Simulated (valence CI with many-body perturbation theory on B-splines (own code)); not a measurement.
**Mt38+: E2, M1 decay**

Calculated by relativistic CI+MBPT: three valence electrons over a frozen Dirac-Fock core [Xe] 4f14, a basis of 9 s, 9 p, 10 d, 8 f, 5 g, 3 h, 1 i functions for each j, with the one-electron correlation potential Σ1 (screened to all orders), the two-electron term Σ2, the three-electron term Σ3, Breit, model QED; selected single and double excitations, second order for the rest (own B-spline code, finite nucleus).

The last digits are not significant, and no measured levels were compared; by estimate large intervals hold to a few tenths of a per cent, small ones and those within an open d or f shell to about a per cent. Only levels of the ground parity were solved; by the run's estimate the other parity begins above the list, which can be wrong where configurations are misplaced.

Lines 1 to 50 of 52 in falling wavelength, among levels below 113.05 eV, chosen from the decays that carry over 1 % of a level's rate. Wavelengths and rates use the calculated energies. Electric multipoles are in the length gauge, E1 and E2 with the static RPA response of the core. Weak lines are less certain than strong ones. Lines between different terms over intervals too small for the method are left out, as are lines whose strength nearly cancels. The highest levels of a list are the least certain.

Levels are named by their leading jj configuration (3d3/2^4 stands for four electrons in 3d with j = 3/2), which in mixed levels can hold well under half, so a name can repeat and another be missing. Letters in brackets count levels of one name in rising energy.

| λ vac (nm) | Upper | Lower | Type | A (s⁻¹) | Branch % |
| --- | --- | --- | --- | --- | --- |
| 373.3 | (5d3/2^2 5d5/2) J=9/2 | (5d3/2^2 5d5/2) J=5/2 [a] | E2 | 1.08e-04 | 100.0 |
| 368.3 | (5d3/2^2 5d5/2) J=7/2 | (5d3/2^2 5d5/2) J=5/2 [a] | M1 | 2.05e+02 | 17.7 |
| 138.2 | (5d3/2^2 5d5/2) J=5/2 [b] | (5d3/2^2 5d5/2) J=3/2 | M1 | 7.60e+02 | 2.7 |
| 117.2 | (5d3/2^2 5d5/2) J=5/2 [b] | (5d3/2^2 5d5/2) J=5/2 [a] | M1 | 2.95e+02 | 1.0 |
| 46.71 | (5d5/2^3) J=3/2 | (5d3/2 5d5/2^2) J=3/2 [b] | M1 | 2.24e+04 | 3.0 |
| 46.68 | (5d3/2 5d5/2^2) J=3/2 [a] | (5d3/2^2 5d5/2) J=5/2 [b] | M1 | 1.92e+04 | 2.8 |
| 44.93 | (5d3/2 5d5/2^2) J=5/2 [a] | (5d3/2^2 5d5/2) J=5/2 [b] | M1 | 9.57e+04 | 24.1 |
| 41.79 | (5d5/2^3) J=5/2 | (5d3/2 5d5/2^2) J=3/2 [b] | M1 | 5.20e+04 | 6.2 |
| 40.34 | (5d3/2 5d5/2^2) J=7/2 [b] | (5d3/2^2 5d5/2) J=5/2 [b] | M1 | 3.11e+04 | 17.1 |
| 40.33 | (5d3/2 5d5/2^2) J=5/2 [b] | (5d3/2^2 5d5/2) J=5/2 [b] | M1 | 1.09e+05 | 47.5 |
| 40.09 | (5d3/2 5d5/2^2) J=7/2 [a] | (5d3/2^2 5d5/2) J=7/2 | M1 | 1.18e+05 | 18.9 |
| 39.56 | (5d5/2^3) J=9/2 | (5d3/2 5d5/2^2) J=11/2 | M1 | 2.61e+04 | 3.7 |
| 39.30 | (5d3/2^2 5d5/2) J=5/2 [a] | (5d3/2^3) J=3/2 | M1 | 3.63e+05 | 100.0 |
| 38.00 | (5d3/2 5d5/2^2) J=9/2 | (5d3/2^2 5d5/2) J=7/2 | M1 | 1.34e+05 | 36.4 |
| 37.95 | (5d3/2 5d5/2^2) J=9/2 | (5d3/2^2 5d5/2) J=9/2 | M1 | 2.34e+05 | 63.3 |
| 37.91 | (5d5/2^3) J=3/2 | (5d3/2 5d5/2^2) J=5/2 [b] | M1 | 2.76e+04 | 3.7 |
| 37.39 | (5d3/2^2 5d5/2) J=3/2 | (5d3/2^3) J=3/2 | M1 | 2.82e+05 | 99.8 |
| 36.67 | (5d3/2 5d5/2^2) J=3/2 [a] | (5d3/2^2 5d5/2) J=1/2 | M1 | 7.31e+04 | 10.6 |
| 36.18 | (5d5/2^3) J=9/2 | (5d3/2 5d5/2^2) J=9/2 | M1 | 2.82e+05 | 39.4 |
| 36.15 | (5d3/2 5d5/2^2) J=7/2 [a] | (5d3/2^2 5d5/2) J=5/2 [a] | M1 | 5.06e+05 | 80.8 |
| 35.70 | (5d3/2 5d5/2^2) J=1/2 | (5d3/2^2 5d5/2) J=1/2 | M1 | 4.35e+05 | 92.9 |
| 35.61 | (5d3/2 5d5/2^2) J=5/2 [a] | (5d3/2^2 5d5/2) J=7/2 | M1 | 1.31e+04 | 3.3 |
| 35.54 | (5d3/2^2 5d5/2) J=1/2 | (5d3/2^3) J=3/2 | M1 | 1.05e+05 | 97.5 |
| 35.54 | (5d3/2^2 5d5/2) J=1/2 | (5d3/2^3) J=3/2 | E2 | 2.58e+03 | 2.4 |
| 35.51 | (5d3/2^2 5d5/2) J=7/2 | (5d3/2^3) J=3/2 | E2 | 9.54e+02 | 82.3 |
| 34.89 | (5d3/2 5d5/2^2) J=3/2 [a] | (5d3/2^2 5d5/2) J=3/2 | M1 | 4.19e+05 | 60.6 |
| 34.83 | (5d3/2 5d5/2^2) J=11/2 | (5d3/2^2 5d5/2) J=9/2 | M1 | 1.42e+05 | 99.3 |
| 34.60 | (5d5/2^3) J=5/2 | (5d3/2 5d5/2^2) J=5/2 [b] | M1 | 1.19e+05 | 14.2 |
| 34.60 | (5d5/2^3) J=5/2 | (5d3/2 5d5/2^2) J=7/2 [b] | M1 | 7.74e+04 | 9.2 |
| 34.59 | (5d5/2^3) J=3/2 | (5d3/2 5d5/2^2) J=5/2 [a] | M1 | 2.32e+05 | 31.3 |
| 34.47 | (5d5/2^3) J=3/2 | (5d3/2 5d5/2^2) J=1/2 | M1 | 1.81e+05 | 24.4 |
| 34.47 | (5d5/2^3) J=9/2 | (5d3/2 5d5/2^2) J=7/2 [a] | M1 | 3.97e+05 | 55.6 |
| 34.01 | (5d3/2 5d5/2^2) J=1/2 | (5d3/2^2 5d5/2) J=3/2 | M1 | 2.85e+04 | 6.1 |
| 33.90 | (5d3/2 5d5/2^2) J=5/2 [a] | (5d3/2^2 5d5/2) J=3/2 | M1 | 2.47e+05 | 62.0 |
| 33.61 | (5d5/2^3) J=3/2 | (5d3/2 5d5/2^2) J=3/2 [a] | M1 | 2.73e+05 | 36.8 |
| 33.60 | (5d3/2 5d5/2^2) J=3/2 [b] | (5d3/2^2 5d5/2) J=5/2 [b] | M1 | 2.19e+05 | 68.1 |
| 33.38 | (5d3/2 5d5/2^2) J=3/2 [a] | (5d3/2^2 5d5/2) J=5/2 [a] | M1 | 1.77e+05 | 25.7 |
| 32.67 | (5d3/2 5d5/2^2) J=7/2 [b] | (5d3/2^2 5d5/2) J=7/2 | M1 | 7.76e+04 | 42.7 |
| 32.67 | (5d3/2 5d5/2^2) J=5/2 [b] | (5d3/2^2 5d5/2) J=7/2 | M1 | 1.07e+05 | 46.8 |
| 32.63 | (5d3/2 5d5/2^2) J=7/2 [b] | (5d3/2^2 5d5/2) J=9/2 | M1 | 5.93e+04 | 32.6 |
| 32.47 | (5d3/2 5d5/2^2) J=5/2 [a] | (5d3/2^2 5d5/2) J=5/2 [a] | M1 | 3.97e+04 | 10.0 |
| 31.81 | (5d5/2^3) J=5/2 | (5d3/2 5d5/2^2) J=5/2 [a] | M1 | 2.20e+05 | 26.2 |
| 30.99 | (5d5/2^3) J=5/2 | (5d3/2 5d5/2^2) J=3/2 [a] | M1 | 2.39e+05 | 28.4 |
| 30.01 | (5d3/2 5d5/2^2) J=7/2 [b] | (5d3/2^2 5d5/2) J=5/2 [a] | M1 | 1.00e+04 | 5.5 |
| 30.00 | (5d3/2 5d5/2^2) J=5/2 [b] | (5d3/2^2 5d5/2) J=5/2 [a] | M1 | 9.89e+03 | 4.3 |
| 29.43 | (5d3/2^2 5d5/2) J=5/2 [b] | (5d3/2^3) J=3/2 | M1 | 2.61e+04 | 91.0 |
| 29.43 | (5d3/2^2 5d5/2) J=5/2 [b] | (5d3/2^3) J=3/2 | E2 | 1.29e+03 | 4.5 |
| 28.93 | (5d5/2^3) J=5/2 | (5d3/2 5d5/2^2) J=7/2 [a] | M1 | 1.25e+05 | 14.9 |
| 28.11 | (5d3/2 5d5/2^2) J=3/2 [b] | (5d3/2^2 5d5/2) J=7/2 | E2 | 3.63e+03 | 1.1 |
| 28.09 | (5d3/2 5d5/2^2) J=3/2 [b] | (5d3/2^2 5d5/2) J=1/2 | M1 | 4.90e+03 | 1.5 |

Time and hardware: the run behind this needed 80 s of wall time on one thread of Intel Xeon Platinum 8488C (Sapphire Rapids). The host was shared with other jobs.
